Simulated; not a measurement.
Coulomb parameter of the 5f shell of neutral protactinium in the model configuration [Rn] 5f1 6d2 7s2, as a second difference U = [E(n + 0.25) + E(n - 0.25) - 2 E(n)] / (0.25)^2 with all orbitals relaxed. "Bare": the charge of the atom changes with n. "Screened": the 6d shell takes up the change at fixed total charge, which measures U(5f,5f) + U(6d,6d) - 2 U(5f,6d). Calculated with a radial shooting solver on a logarithmic mesh with Libxc functionals: scalar-relativistic Kohn-Sham, PBE, spin-unpolarised, spherical densities, finite nucleus; Fermi nuclear charge, rms radius 5.6995 fm.

| case | configuration | E - E(n) (eV) |
|---|---|---|
| start | [Rn] 5f1 6d2 7s2 | 0.000 |
| bare +0.25 | [Rn] 5f1.25 6d2 7s2 | -1.007 |
| bare -0.25 | [Rn] 5f0.75 6d2 7s2 | 1.608 |
| screened +0.25 | [Rn] 5f1.25 6d1.75 7s2 | -0.451 |
| screened -0.25 | [Rn] 5f0.75 6d2.25 7s2 | 0.589 |

U(bare) = 9.606 eV, U(screened by 6d) = 2.203 eV, against the Slater integral F0(5f,5f) = 16.804 eV with frozen orbitals. The step up makes a negative ion, whose loosely bound charge lowers the bare value.

Cost: 5 timed runs behind this needed 0.13 to 0.14 s of wall time each (median 0.13 s), on one thread (processor not recorded).
